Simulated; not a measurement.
Species: Ra X. Configuration: [Xe] 4f14 5d10 6s1.

Calculated with a radial shooting solver on a logarithmic mesh with Libxc functionals: scalar-relativistic Kohn-Sham, r2SCAN, spin-polarised, spherical densities, finite nucleus; open shells are filled with parallel spins first (spin-orbit coupling, left out, can overturn this in heavy ions); meta-GGA in the generalised Kohn-Sham scheme; Fermi nuclear charge, rms radius 5.7211 fm.

Energy parts (hartree):
total: -24947.0732
kinetic: 28814.2993
electron-nucleus: -62383.1175
Hartree: 9054.8235
exchange-correlation: -433.0786

Orbitals (lengths in bohr, moments of r in powers of bohr; r(max) is where P^2 peaks):
1s up: occ. 1; eigenvalue (hartree) -3835.130; <r^2> 0.0002964; <r> 0.01457; r(max) 0.008783
1s down: occ. 1; eigenvalue (hartree) -3835.127; <r^2> 0.0002964; <r> 0.01457; r(max) 0.008783
2s up: occ. 1; eigenvalue (hartree) -709.5741; <r^2> 0.004452; <r> 0.06119; r(max) 0.05164
2s down: occ. 1; eigenvalue (hartree) -709.5732; <r^2> 0.004452; <r> 0.06119; r(max) 0.05164
2p up: occ. 3; eigenvalue (hartree) -598.7096; <r^2> 0.003897; <r> 0.05640; r(max) 0.04363
2p down: occ. 3; eigenvalue (hartree) -598.7085; <r^2> 0.003897; <r> 0.05640; r(max) 0.04363
3s up: occ. 1; eigenvalue (hartree) -179.7074; <r^2> 0.02849; <r> 0.1577; r(max) 0.1458
3s down: occ. 1; eigenvalue (hartree) -179.7058; <r^2> 0.02849; <r> 0.1577; r(max) 0.1458
3p up: occ. 3; eigenvalue (hartree) -148.4389; <r^2> 0.03010; <r> 0.1610; r(max) 0.1474
3p down: occ. 3; eigenvalue (hartree) -148.4372; <r^2> 0.03010; <r> 0.1610; r(max) 0.1474
3d up: occ. 5; eigenvalue (hartree) -119.3158; <r^2> 0.02503; <r> 0.1463; r(max) 0.1205
3d down: occ. 5; eigenvalue (hartree) -119.3142; <r^2> 0.02503; <r> 0.1463; r(max) 0.1205
4s up: occ. 1; eigenvalue (hartree) -47.56935; <r^2> 0.1332; <r> 0.3437; r(max) 0.3259
4s down: occ. 1; eigenvalue (hartree) -47.56526; <r^2> 0.1332; <r> 0.3437; r(max) 0.3259
4p up: occ. 3; eigenvalue (hartree) -37.29522; <r^2> 0.1539; <r> 0.3682; r(max) 0.3460
4p down: occ. 3; eigenvalue (hartree) -37.29074; <r^2> 0.1538; <r> 0.3681; r(max) 0.3460
4d up: occ. 5; eigenvalue (hartree) -26.24703; <r^2> 0.1696; <r> 0.3838; r(max) 0.3500
4d down: occ. 5; eigenvalue (hartree) -26.24197; <r^2> 0.1696; <r> 0.3838; r(max) 0.3500
4f up: occ. 7; eigenvalue (hartree) -14.32800; <r^2> 0.1767; <r> 0.3872; r(max) 0.3086
4f down: occ. 7; eigenvalue (hartree) -14.32302; <r^2> 0.1766; <r> 0.3872; r(max) 0.3086
5s up: occ. 1; eigenvalue (hartree) -13.19857; <r^2> 0.5979; <r> 0.7316; r(max) 0.6889
5s down: occ. 1; eigenvalue (hartree) -13.19052; <r^2> 0.5974; <r> 0.7315; r(max) 0.6892
5p up: occ. 3; eigenvalue (hartree) -10.11738; <r^2> 0.7559; <r> 0.8211; r(max) 0.7635
5p down: occ. 3; eigenvalue (hartree) -10.10824; <r^2> 0.7526; <r> 0.8197; r(max) 0.7636
5d up: occ. 5; eigenvalue (hartree) -6.66997; <r^2> 1.062; <r> 0.9688; r(max) 0.8736
5d down: occ. 5; eigenvalue (hartree) -6.64776; <r^2> 1.048; <r> 0.9630; r(max) 0.8721
6s up: occ. 1; eigenvalue (hartree) -5.00334; <r^2> 2.485; <r> 1.498; r(max) 1.435
6s down: occ. 0; eigenvalue (hartree) -4.89869; <r^2> 2.482; <r> 1.495; r(max) 1.430

The highest occupied level is 6s up at -136.15 eV. For comparison, the ionisation energy in NIST's Atomic Spectra Database is 140 eV (theoretical). In exact Kohn-Sham theory the highest level is minus the ionisation energy, but local and semilocal functionals leave it too shallow, through self-interaction and a potential that decays too fast; potentials with the right tail come closer. The spin density at the nucleus is 1124 e/bohr^3 (1s 5, 2s 2, 3s 1, 4s 0, 5s 4, 6s 1112). The electron density at the nucleus is 4.846e+06 e/bohr^3 (large components only).

The calculation behind this took 0.3 s on one thread (processor not recorded).
